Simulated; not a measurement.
Reactions of C2H4FNO2Si, SMILES `CO[SiH](F)N=C=O`.

Isolated molecules relaxed with PBE0-D4/def2-TZVP; ΔE leaves out vibrations. CCSD(T)/CBS is the MP2 limit (def2-TZVPP, def2-QZVPP) plus CCSD(T) − MP2 in def2-TZVPP, frozen cores. This one scheme is used for every species. Functionals use def2-TZVPP. For Ge outer-core shells are correlated without core-valence functions, which leaves a few kJ/mol of doubt a bond. Scalar relativity is left out up to krypton. One conformer a species, not always the lowest. Close contacts that the SMILES don't draw, and that count in the energies: O···B 1.68 Å in `BCO`.

| reaction | B2PLYP (eV) |
| --- | --- |
| `CO[SiH](F)N=C=O` + `C=C[Si](F)(Cl)Cl` → `C=C[SiH](F)OC` + `O=C=N[Si](F)(Cl)Cl` | 0.23 |
| `CO[SiH](F)N=C=O` + `BOC` → `CO[SiH](F)OC` + `BN=C=O` | 0.30 |
| `CO[SiH](F)N=C=O` + `BO[SiH3]` → `CO[SiH](F)O[SiH3]` + `BN=C=O` | -0.01 |
| `CO[SiH](F)N=C=O` + `BCO` → `B[SiH](F)OC` + `O=C=NCO` | 1.93 |
| `CO[SiH](F)N=C=O` + `[AlH2][S][SiH3]` → `O=C=N[SiH2]F` + `C[O][AlH][S][SiH3]` | -0.15 |
| `CO[SiH](F)N=C=O` + `[CH3][GeH2][SH]` → `C[SiH](F)N=C=O` + `C[O][GeH2][SH]` | 0.66 |
| `CO[SiH](F)N=C=O` + CH₃NH₂ → `CN[SiH](F)OC` + `N=C=O` | 0.39 |
| `CO[SiH](F)N=C=O` + `N#[C][GeH]([F])[Cl]` → `CO[SiH](F)C#N` + `O=C=[N][GeH]([F])[Cl]` | 0.26 |
| `CO[SiH](F)N=C=O` + `[Cl][GeH2][Cl]` → `CO[SiH2]F` + `O=C=[N][GeH]([Cl])[Cl]` | 0.67 |
| `CO[SiH](F)N=C=O` + CH₄ → `CO[SiH](C)F` + `N=C=O` | 1.12 |

Q: Give the CCSD(T)/CBS values in the same order. (An estimate is asked.)

A: Computed: 0.22, 0.32, 0.00, 1.95, -0.12, 0.69, 0.37, 0.24, 0.67, 1.10 eV.

Largest T1 diagnostic: 0.018, for `N=C=O`.

Wall times of runs on species here (4 to 14 atoms): PBE0-D4/def2-TZVPP single point (29 runs), 0.25 to 27 s each on 2 to 4 threads, plus one NVIDIA H100 GPU for 5 of the runs; PBE0-D4/def2-TZVP vibrational analysis (24 runs), 1.7 s to 3.6 min each on 2 to 4 threads, plus one NVIDIA H100 GPU for 2 of the runs. They ran on various AMD EPYC, Arm Neoverse and Intel Xeon processors (where recorded). Some hosts and some GPUs were shared, and the program was a development build.
